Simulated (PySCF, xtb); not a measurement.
C2H5FO2Si, SMILES FC1([SiH3])OCO1.

Coordinates come from a B3LYP-D3(BJ)/def2-SVP optimisation. The structure was generated by enumeration, and PubChem lists no compound with its InChIKey, so it may never have been made.

These are IEF-PCM-M06-2X/def2-SVP (PySCF) values and carry that method's errors.

The values are the electrostatic part of the solvation free energy, E(continuum) − E(gas) at the gas-phase geometry, in a cavity of scaled van der Waals radii (PySCF's table); cavitation and dispersion terms are not included. In vacuum the orbital gap is 10.94 eV. The dipole moment in vacuum is 1.88 D.

Computed values in water (ε = 78.36), methanol (ε = 32.61), benzene (ε = 2.27):
```json
[
 {"solvent": "water", "ε": "78.36", "ΔG(elec) (kcal/mol)": "-4.4", "dipole (D)": "2.35", "gap (eV)": "11.05"},
 {"solvent": "methanol", "ε": "32.61", "ΔG(elec) (kcal/mol)": "-4.3", "dipole (D)": "2.33", "gap (eV)": "11.05"},
 {"solvent": "benzene", "ε": "2.27", "ΔG(elec) (kcal/mol)": "-2.0", "dipole (D)": "2.08", "gap (eV)": "10.99"}
]
```

For comparison, GFN2-xTB/ALPB(water) (xtb, at the GFN2-xTB geometry, all terms of that model) gives -2.7 kcal/mol.
